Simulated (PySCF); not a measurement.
C₂H₆BClS, SMILES S(B(Cl)C)C. Atoms are numbered in the order given.

```xyz
11

B     -0.3052     0.3932     0.0000
Cl     0.3915     2.0199     0.0000
C     -1.8566     0.1831     0.0000
H     -2.1696    -0.4012     0.8817
H     -2.4080     1.1330     0.0000
H     -2.1696    -0.4012    -0.8817
S      0.8992    -0.9298     0.0000
C     -0.1179    -2.4327     0.0000
H     -0.7482    -2.4872    -0.8978
H      0.5729    -3.2858     0.0000
H     -0.7482    -2.4872     0.8978
```
Charge 0, spin multiplicity 1.

Geometry: PBE0-D3(BJ)/def2-SVP. The structure was generated by enumeration, and PubChem lists no compound with its InChIKey, so it may never have been made. Other conformers were not sampled.

All values below come from PBE/def2-TZVP (PySCF).

Atomic charges (e):

```
atom  meta-Löwdin  Mulliken  Löwdin    IAO
----  -----------  --------  ------  -----
B1           0.00      0.12   -1.29   0.03
Cl2         -0.08     -0.14    0.56  -0.07
C3          -0.46     -0.42   -0.30  -0.59
H4           0.14      0.14    0.16   0.17
H5           0.14      0.14    0.15   0.17
H6           0.14      0.14    0.16   0.17
S7           0.13     -0.08    0.70   0.15
C8          -0.41     -0.34   -0.48  -0.52
H9           0.13      0.14    0.12   0.16
H10          0.14      0.15    0.12   0.17
H11          0.13      0.14    0.12   0.16
```

Computed Mayer and Wiberg (Löwdin basis) orders of the bonds:
```tsv
bond	Mayer	Wiberg
B1–Cl2	1.27	2.11
B1–C3	1.05	1.39
C3–H4	0.93	0.84
C3–H5	0.95	0.86
C3–H6	0.93	0.84
B1–S7	1.43	1.89
S7–C8	1.01	1.38
C8–H9	0.95	0.93
C8–H10	0.95	0.93
C8–H11	0.95	0.93
```
